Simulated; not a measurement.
A set of 12 reactions (ligand exchange), with CCSD(T)/CBS values in kJ/mol:

| reaction | ΔE |
| --- | --- |
| `[CH3][AlH][AlH][F]` + `CN[SiH3]` → `C[N]([SiH3])[AlH][F]` + `[CH3][AlH2]` | -99.8 |
| `[Cl][Mg][Br]` + `O[SiH3]` → `[SiH3][O][Mg][Cl]` + HBr | 48.4 |
| `N[SiH]([SiH3])CCl` + `C[O][Al]([OH])[OH]` → `C[O][Al]([OH])[O][SiH3]` + `N[SiH2]CCl` | -112.0 |
| `B[CH2][GeH2][Cl]` + HI → `[Cl][GeH2][I]` + `BC` | -70.4 |
| `O[SiH2]B(F)Cl` + `OC(F)(F)F` → `FB(Cl)OC(F)(F)F` + `O[SiH3]` | -122.6 |
| `C[N]([GeH3])[SiH2]O` + `OC(F)(F)F` → `FC(F)(F)[O][GeH3]` + `CN[SiH2]O` | -22.5 |
| `CB(F)BCl` + CH₃SH → `CSBCl` + `CBF` | -117.6 |
| `[CH3][In]([F])[Cl]` + `[SiH3]N[SiH3]` → `[F][In]([Cl])[N]([SiH3])[SiH3]` + CH₄ | -34.2 |
| `[NH2][Ti]([OH])([Cl])[Cl]` + NH₃ → `[NH2][Ti]([NH2])([Cl])[Cl]` + H₂O | 51.9 |
| `C[CH2][SnH]([F])[Cl]` + `OC(F)(F)F` → `[F][SnH]([Cl])[O]C(F)(F)F` + `CC` | -32.9 |
| `NB(N)Br` + NH₃ → `NB(N)N` + HBr | 18.4 |
| `[BH2][AlH][SiH3]` + `O[SiH3]` → `[BH2][AlH][O][SiH3]` + SiH₄ | -157.1 |

Isolated molecules relaxed with PBE0-D4/def2-TZVP; ΔE leaves out vibrations. CCSD(T)/CBS adds triple-zeta CCSD(T) − MP2 to the extrapolated MP2 energy (def2 sets, frozen cores). This one scheme is used for every species. DFT in def2-TZVPP. B3LYP here is the variant with VWN-RPA as its local correlation; programs differ in this. Elements past krypton have def2 core potentials. For Br, Ge, I, In, Mg, Sn, Ti outer-core shells are correlated without core-valence functions, which leaves a few kJ/mol of doubt a bond. Scalar relativity is left out up to krypton. Each species was taken in one conformer, which may not be the lowest.

**Question.** Give the mean, mean absolute and largest difference (level minus CCSD(T)/CBS, kJ/mol) for: PBE-D4, B3LYP-D4, PBE, r2SCAN, B3LYP, HF/def2-TZVPP, MP2/def2-TZVPP, SCS-MP2/def2-TZVPP, CCSD/def2-TZVPP, CCSD(T)/def2-TZVPP, HF/def2-QZVPP, MP2/def2-QZVPP, HF/CBS(def2), MP2/CBS(def2). (Estimate.)

**Answer.** The program gave:
```csv
level,mean,mean absolute,largest
PBE-D4,9.7,11.0,28.3
B3LYP-D4,-0.1,3.9,11.1
PBE,10.4,12.4,29.2
r2SCAN,1.7,5.4,11.5
B3LYP,0.9,7.4,22.5
HF/def2-TZVPP,-6.0,16.5,-35.6
MP2/def2-TZVPP,-2.4,5.6,-13.0
SCS-MP2/def2-TZVPP,-3.7,5.3,-14.5
CCSD/def2-TZVPP,0.3,3.9,6.6
CCSD(T)/def2-TZVPP,0.7,2.1,7.0
HF/def2-QZVPP,-7.5,17.1,-38.2
MP2/def2-QZVPP,-3.4,5.1,-12.5
HF/CBS(def2),-7.7,17.2,-38.6
MP2/CBS(def2),-3.1,5.2,-11.7
```

The largest T1 diagnostic in the set is 0.025, for `[NH2][Ti]([NH2])([Cl])[Cl]` (customary mark 0.02).

CCSD(T)/CBS is a level of theory with its own doubt, and the functionals carry their triple-zeta basis error, so these figures describe this set and don't rank the functionals.

Wall-clock times of runs on species here (2 to 14 atoms): PBE-D4/def2-TZVPP single point (42 runs), 0.25 to 4.6 s each on 2 to 4 threads, plus one NVIDIA H100 GPU for 4 of the runs; B3LYP-D4/def2-TZVPP single point (42 runs), 0.25 to 8.5 s each on 2 to 4 threads, plus one NVIDIA H100 GPU for 4 of the runs; MP2/def2-QZVPP single point (27 runs), 2.5 to 52 s each on 2 to 4 threads, plus one NVIDIA H100 GPU for 6 of the runs; PBE0-D4/def2-TZVP vibrational analysis (36 runs), 0.8 s to 11 min each on 2 to 4 threads, plus one NVIDIA H100 GPU for 3 of the runs. They ran on various AMD EPYC, Arm Neoverse and Intel Xeon processors (where recorded). Some hosts and some GPUs were shared with other jobs. The program was a development build.
